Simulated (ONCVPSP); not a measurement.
## How hard is this Tl ONCV potential?

ONCVPSP 4.0.1 input, shortened (lines: element, Z, core and valence counts, functional; n l f; lmax; l rc ep ncon nbas qcut; lloc lpopt rc5 dvloc0; l nproj debl; icmod fcfact rcfact), PBEsol, scalar-relativistic:

```
  Tl 81.00   12    3  -116133      upf
    1    0    2.00
    2    0    2.00
    2    1    6.00
    3    0    2.00
    3    1    6.00
    3    2   10.00
    4    0    2.00
    4    1    6.00
    4    2   10.00
    4    3   14.00
    5    0    2.00
    5    1    6.00
    5    2   10.00
    6    0    1.00
    6    1    2.00
    2
    0    2.10    0.00    4    7    2.60
    1    2.35    0.00    4    8    3.10
    2    1.85    0.00    4    8    8.60
    4    5    1.60    6.00
    0    2    3.70
    1    1    3.10
    2    2    1.50
    1    0.60    0.00
```

Problem. For each optimised wave give the share of its norm inside rc, the residual kinetic energy above qcut (Ha) and the cutoffs (Ha) for errors of 10, 1, 0.1 and 0.01 mHa per electron.

Solution.

```
         wave  norm inside rc  residual KE  10 mHa  1 mHa  0.1 mHa  0.01 mHa
           6s           0.392      1.7e-02     4.1   20.2     26.1      30.7
s projector 2           0.131      3.9e-01    13.6   29.1     34.2      37.8
           6p           0.190      5.0e-04     1.1    4.2      9.6      29.0
           5d           0.829      1.1e-07    18.9   23.9     28.1      31.6
d projector 2           0.143      8.8e-08    17.4   22.8     27.4      31.2
```

The occupied waves need 24 Ha and 28 Ha for 1 and 0.1 mHa. Note: no bound ghost flagged; GHOST(+) flagged for s at 111.6 eV.

Time and hardware: the ONCVPSP run behind this needed 4.2 s on one thread (processor not recorded).
